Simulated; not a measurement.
Reaction (ligand exchange at the Si–C bond): `CC[SiH2]F` + HI → `F[SiH2]I` + ethane

Calculated with an electronic-structure code (gas phase, PBE0-D4/def2-TZVP geometries, no zero-point term in ΔE). CCSD(T)/CBS is the MP2 limit (def2-TZVPP, def2-QZVPP) plus CCSD(T) − MP2 in def2-TZVPP, frozen cores. This one scheme is used for every species. DFT in def2-TZVPP. Elements past krypton have def2 core potentials. For I outer-core shells are correlated without core-valence functions, which leaves a few kJ/mol of doubt a bond. Each species was taken in one conformer, which may not be the lowest.

`CC[SiH2]F`:

Cartesian coordinates in Å:
```
C 0.565 0.950 0.893
C -0.520 0.481 -0.074
Si -0.227 -1.217 -0.772
F 1.167 -1.230 -1.570
H 1.541 0.991 0.404
H 0.349 1.947 1.283
H 0.656 0.275 1.748
H -1.499 0.461 0.422
H -0.622 1.182 -0.910
H -0.118 -2.233 0.307
H -1.292 -1.607 -1.732
```

HI:

```xyz
2

I     0.800    0.053    0.070
H    -0.800   -0.053   -0.070
```

`F[SiH2]I`:

Cartesian coordinates in Å:
```
F -1.177 0.339 1.077
Si -0.153 -0.096 -0.063
I 1.997 0.937 0.356
H -0.670 0.383 -1.360
H 0.003 -1.564 -0.011
```

`CC`:

Z-matrix (Å, degrees):
```
C
C 1 1.519
H 1 1.093 2 111.4
H 1 1.093 2 111.4 3 120.0
H 1 1.093 2 111.4 3 -120.0
H 2 1.093 1 111.4 3 180.0
H 2 1.093 1 111.4 3 -60.0
H 2 1.093 1 111.4 3 60.0
```

```json
{"species": "`CC[SiH2]F`", "revPBE energy (Eh)": "-469.78696"}
{"species": "HI", "revPBE energy (Eh)": "-298.34955"}
{"species": "`F[SiH2]I`", "revPBE energy (Eh)": "-688.34080"}
{"species": "`CC`", "revPBE energy (Eh)": "-79.83084"}
```

Question: Work out ΔE.

Answer: ΔE = (-688.34080) + (-79.83084) − (-469.78696) − (-298.34955) = -0.03513 Eh = -92.2 kJ/mol. CCSD(T)/CBS gives -89.4 kJ/mol.

Largest T1 diagnostic among the species: 0.010.

Leaving LDA and LC-ωPBE aside and taking each functional with its dispersion term where it has one, the values, not all of them listed here, spread over 8.2 kJ/mol, from PBE-QIDH to CAM-B3LYP-D4. LDA lies +8.6 kJ/mol from PBE without D4. At CCSD(T), def2-SVP lies +12.6 kJ/mol from the extrapolated value and def2-TZVPP +7.5 kJ/mol. In def2-TZVPP, CCSD(T) changes the Hartree–Fock value by +11.8 kJ/mol (the triples alone add +0.1 kJ/mol) and MP2 changes it by +3.6 kJ/mol.

Wall times of runs on species here (2 to 11 atoms): CCSD(T)/def2-SVP single point (4 runs), 0.35 to 4.2 s each on 2 threads; CAM-B3LYP-D4/def2-TZVPP single point (4 runs), 0.45 to 3.7 s each on 2 threads; LC-wPBE/def2-TZVPP single point, 2.7 s on 2 threads; MP2/def2-QZVPP single point, 5.5 s on 2 threads; CCSD(T)/def2-TZVPP single point (4 runs), 0.8 to 10 s each on 2 threads, plus one NVIDIA H100 GPU for one of the runs; CCSD(T)/def2-QZVPP single point (3 runs), 2.6 s to 4.8 min each on 2 threads, plus one NVIDIA H100 GPU for one of the runs. The processor was AMD EPYC 7R13 (where recorded). Some hosts and some GPUs were shared, so the times are rough. The program was a development build.
